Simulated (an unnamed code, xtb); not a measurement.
# C3H6Be: which of two isomers lies lower

We compare X, `[BeH]/[CH]=C\C`, a singlet, with Y, `[BeH]/[CH]=C/C`, a singlet. Both are isolated molecules in the gas phase, relaxed with B3LYP/6-31G*.

X (Å):

```yaml
atoms:
  - { symbol: C, position_ang: [-0.1998, 0.8050, 0.9380] }
  - { symbol: C, position_ang: [-0.8926, 0.2684, -0.0879] }
  - { symbol: C, position_ang: [0.8438, 0.1027, 1.7621] }
  - { symbol: Be, position_ang: [-0.7233, -1.2923, -0.6451] }
  - { symbol: H, position_ang: [-0.5963, -2.5378, -1.0989] }
  - { symbol: H, position_ang: [-0.3755, 1.8430, 1.2382] }
  - { symbol: H, position_ang: [-1.6078, 0.9543, -0.5553] }
  - { symbol: H, position_ang: [0.9988, -0.9348, 1.4402] }
  - { symbol: H, position_ang: [0.5640, 0.0884, 2.8246] }
  - { symbol: H, position_ang: [1.8098, 0.6228, 1.7023] }
```

Y (Å):

```xyz
10

C    -0.9579   -0.3175    1.0247
C     0.2915   -0.1179    0.5535
C     1.1336    1.1127    0.7469
Be   -1.7968   -1.7248    0.7472
H    -2.4413   -2.8649    0.5063
H    -1.3688    0.5204    1.6006
H     0.7785   -0.9035   -0.0326
H     1.4098    1.5567   -0.2197
H     2.0764    0.8687    1.2562
H     0.6079    1.8703    1.3376
```

Energies in hartree; the thermal terms are from B3LYP/6-31G* harmonic frequencies (ideal gas, rigid rotor, one conformer each, 298.15 K, 1 atm) and include the zero-point energy:

|  | X | Y |
| --- | --- | --- |
| E, CCSD(T)/def2-TZVP | −132.368428 | −132.369109 |
| zero-point energy | 0.078211 | 0.078067 |
| H(298 K) − E | 0.084548 | 0.084568 |
| G(298 K) − E | 0.050951 | 0.050773 |

Problem. Work out ΔE, ΔE₀, ΔH and ΔG for X → Y in kJ/mol (1 Eh = 2625.50 kJ/mol) and the equilibrium ratio [Y]/[X].

Solution. 1. ΔE = −132.369109 − (−132.368428) = −0.000681 Eh = −1.79 kJ/mol.
2. ΔE₀ = ΔE + ΔZPE = −0.000681 + (−0.000144) Eh = −2.17 kJ/mol.
3. ΔH = ΔE + (+0.000020) Eh = −1.74 kJ/mol.
4. ΔG = ΔE + (−0.000178) Eh = −2.26 kJ/mol, so ΔS = (ΔH − ΔG)/T = +1.7 J/(mol K).
5. kT = 0.9442 mEh, so K = [Y]/[X] = exp(−ΔG/kT) = exp(+0.91) ≈ 2.5.

The two are too close for this level to say which is favoured. An error of 4 kJ/mol in ΔG would change K by a factor of 5. Mirror images and further conformers aren't counted.

As drawn, both hold the same kinds of bond in the same numbers.

Other levels gave ΔE = +4.4 (GFN2-xTB); −3.6 (HF/STO-3G, GFN2-xTB geometries); −3.4 (r2SCAN-D4/def2-SVP, GFN2-xTB geometries); −2.9 (B3LYP/6-31G*); −2.8 (HF/def2-TZVP); −2.0 (MP2/def2-TZVP) kJ/mol. The correlated steps freeze 3 core orbitals; the last core shell of Be is correlated, in a basis made for valence electrons. Programs: unnamed code, xtb 6.7.1.

Wall times with 10 atoms in the input: unnamed code (10 runs), 0.22 s to 4 min each. They ran on one thread of Intel Xeon at 2.5 GHz (Skylake/Cascade Lake). The hosts were shared, so the times are rough. The unnamed code was a development build.
